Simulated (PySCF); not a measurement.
**Structure elucidation problem**

The spectra below were simulated for a compound C11H7F.

$^{1}$H NMR (400 MHz, computed): δ 7.59 (m, 1H), 7.58 (m, 1H), 7.42 (m, 1H), 7.28 (m, 1H), 3.60 (d, 2H), 1.56 (t, 1H).

$^{13}$C{$^{1}$H} NMR (computed): δ 172.7, 135.5, 133.6, 130.0, 125.7, 121.1, 95.1, 88.1, 82.6, 76.1, 12.6.

Calculated, not measured (PySCF 2.14): GFN2-xTB geometry, σ from GIAO-PBE0/pcSseg-1. No relativistic terms, isolated molecule, one conformer, fast rotation and ring inversion assumed for equivalent nuclei.

Chemical shifts δ = σref − σ; $^{1}$H, $^{13}$C vs TMS, all at this level.

**Question.** Choose the structure that fits.
A. C#Cc1cc(F)cc2c1CC=C2
B. C#CCC#Cc1cccc(F)c1
C. C#C[C@H]1C=Cc2ccc(F)cc21
D. C#CC#Cc1ccc(C)cc1F
E. C#C[C@@H]1[C@H]2C=C[C@]1(C#C)C=C2F

**Answer.** B. 

- Rings plus π bonds: 8 (1 ring in the answer).
- 11 carbon signals for 11 carbons: no two carbons are equivalent.
- Carbon types of the structure: 5 × C, 5 × CH, 1 × CH2, which accounts for all hydrogens.
- δC 172.7: aromatic carbon bearing fluorine; σ withdrawal by the attached heteroatom moves it downfield of the ring CH carbons.
- δC 135.5, 133.6, 125.7, 121.1: aromatic CH.
- δC 130.0: substituted aromatic carbon.
- δC 95.1, 88.1, 82.6: alkyne carbon; the triple bond shields along its axis, which puts it between sp3 and sp2 carbons.
- δC 76.1: terminal alkyne carbon; the triple bond shields along its axis, which puts it between sp3 and sp2 carbons.

The others: C#C[C@H]1C=Cc2ccc(F)cc21 would give 7 signals for carbon-bound and other non-exchanging H, not 6; C#C[C@@H]1[C@H]2C=C[C@]1(C#C)C=C2F would give 7 signals for carbon-bound and other non-exchanging H, not 6; C#CC#Cc1ccc(C)cc1F would give 5 signals for carbon-bound and other non-exchanging H, not 6; C#Cc1cc(F)cc2c1CC=C2 has carbons computed at 172.1, 152.3, 149.2, 145.7, 139.0, 123.2, 122.2, 114.9, 91.4, 86.6, 42.6.

Splittings by $^{19}$F in the carbon and heteronuclear signals aren't shown, as no couplings were computed. Shifts are as computed. Against solution values, carbons near 30 ppm lie about +3 ppm off and those near 130 ppm about +5 ppm. Of 1211 compounds with measured shifts, 218 miss one by over three times the rms of a fit or turn the order of signals round; such compounds aren't used in these exercises. No couplings were computed; multiplicities are counted from neighbouring protons, with m where these are inequivalent, close in shift, in a saturated or five-membered ring or joined by F or P, and br s for small geminal =CH2 splittings.

Cost: 5 timed runs behind this (PBE0/pcSseg-1 NMR shielding; inputs of 19 atoms) needed 46 to 77 s of wall time each (median 60 s), on one thread of Arm Neoverse V1 (where recorded). Some hosts were shared with other jobs, which can slow a run.
